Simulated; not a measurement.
Bonds to the group Y in Y-Sn(N(CH3)2)3. Isolated molecules, 0 K electronic values unless said otherwise. Each species was relaxed from one start; no search for lower structures was made at this level. In the def2 sets, heavy atoms carry core potentials. Strings in code marks are SMILES.

The HOMO from two functionals at the same geometries (PBE0-D3(BJ)/def2-SVP), both: PBE-D3(BJ)/def2-SVP and CAM-B3LYP-D3(BJ)/def2-SVP.

```tsv
species	PBE-D3(BJ)/def2-SVP (eV)
Y = n-butyl (`CCC[CH2][Sn]([N](C)C)([N](C)C)[N](C)C`)	-4.26
Y = phenyl (`C[N](C)[Sn]([c]1ccccc1)([N](C)C)[N](C)C`)	-4.25
Y = 2,2,2-trifluoroethyl (`C[N](C)[Sn]([CH2]C(F)(F)F)([N](C)C)[N](C)C`)	-4.41
Y = but-3-enyl (`C[N]([Sn]([CH2]CC=C)([N](C)C)[N](C)C)C`)	-4.31
```

**Question.** What does CAM-B3LYP-D3(BJ)/def2-SVP give for each?

**Answer.** 
- Y = n-butyl (`CCC[CH2][Sn]([N](C)C)([N](C)C)[N](C)C`): -6.92
- Y = phenyl (`C[N](C)[Sn]([c]1ccccc1)([N](C)C)[N](C)C`): -6.88
- Y = 2,2,2-trifluoroethyl (`C[N](C)[Sn]([CH2]C(F)(F)F)([N](C)C)[N](C)C`): -7.07
- Y = but-3-enyl (`C[N]([Sn]([CH2]CC=C)([N](C)C)[N](C)C)C`): -6.97
Over these rows, drawn at random from the members with no instability flagged (it was tested for open shells, ions and some series alone), PBE minus CAM-B3LYP-D3(BJ): mean +2.65 eV, from +2.63 eV to +2.66 eV.
